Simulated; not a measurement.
Candidate structures and what became of them. [HfCl4]+. Multiplicity 2 throughout.

Atoms are numbered as in this geometry, which each start damages in one way:

```xyz
5

Hf     0.0001     0.0007     0.0002
Cl     1.7921    -0.5708    -1.2221
Cl     0.6444     0.4765     2.0944
Cl    -0.9814     1.8004    -0.9081
Cl    -1.4552    -1.7068     0.0355
```
Charge +1, spin multiplicity 2.

Method: PBE0/def2-TZVP with def2 ECPs, unrestricted.

```tsv
	start	first stationary point	final structure	point group	ΔE (kcal/mol)
A	all coordinates scaled by 0.88	saddle of order 2 (D2d; mode on Cl/Hf; against the end: Cl–Hf 2.33 against 2.27/2.40 Å; sorted bond angles differing by up to 38°, perhaps another electronic state)	same bonds	C2v	0.0
B	positions of Hf1 and Cl2 exchanged	minimum	same bonds	C2v	0.0
C	bond Hf1-Cl4 stretched by 0.9 A	minimum	same bonds	C2v	0.0
D	bond Hf1-Cl3 stretched by 0.9 A	minimum	same bonds	C2v	0.0
```

A symmetric start tends to keep its symmetry and may stop on a saddle point; such points were followed down their imaginary modes. ΔE is the electronic energy of the final structure above the lowest one found. Bonds are judged by distance (1.2 times the sum of covalent radii, 1.32 for bridging hydrogen, 1.5 where pieces are held stiffly; atoms across a flat four-ring of two O, N, S or halogen bridges, and doubly bridged s-block atoms, are not joined). A few starts can't show that the lowest structure is among them.
Spin–orbit coupling is left out, which matters for heavy atoms. The multiplicity was held at 2; other spin states were not compared, and one may lie lower.
